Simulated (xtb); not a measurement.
BCl$_{2}$, doublet, geometry from GFN2-xTB; GFN2-xTB with ALPB(water) (xtb).

Starting point, a job that works:

xtb was given this input:
```
$ xtb mol.xyz --gfn 2 --chrg 0 --uhf 1 --alpb water --json

# file mol.xyz
3

B     -0.01065557     0.71135712    -0.06266828
Cl     1.48570467    -0.08446017    -0.01439496
Cl    -1.48257068    -0.12476251     0.03282680
```

It converges to -10.31103 Eh.

Edit:
```diff
 # file mol.xyz
-3
+4
```

Task: Predict the outcome of the edited job.

Result: The first line of the XYZ file counts one atom too many. The program stops before any SCF cycle: `-1- Error: Atom number missmatch in xyz file`.

Edit:
```diff
-Cl     1.48570467    -0.08446017    -0.01439496
+CI    1.48570467   -0.08446017   -0.01439496
```

Task: Predict the outcome of the edited job.

Result: The element symbol of atom 2 was typed as CI. The program stops before any SCF cycle: `-1- Error: Cannot map symbol to atomic number`.

Edit:
```diff
-Cl     1.48570467    -0.08446017    -0.01439496
+Cl    1,48570467   -0.08446017   -0.01439496
```

Task: What happens when this is run?

Result: A coordinate of atom 2 has a decimal comma. The run ends without an error, but with the wrong result: -10.12744 Eh against -10.31103 Eh for the correct input (115.2 kcal/mol). Signs: gap 2.69 eV in place of 1.84 eV; gradient norm 1.050 Eh/bohr in place of 0.002 Eh/bohr.

Edit:
```diff
-$ xtb mol.xyz --gfn 2 --chrg 0 --uhf 1 --alpb water --json
+$ xtb mol.xyz --gfn 2 --chrg 0 --uhf 1 --alpb c2 --json
```

Task: Predict the outcome of the edited job.

Result: The solvent name is misspelt. The program stops before any SCF cycle: `-1- solv_model_loadInternalParam: solvent: 'c2' is not parametrized`.
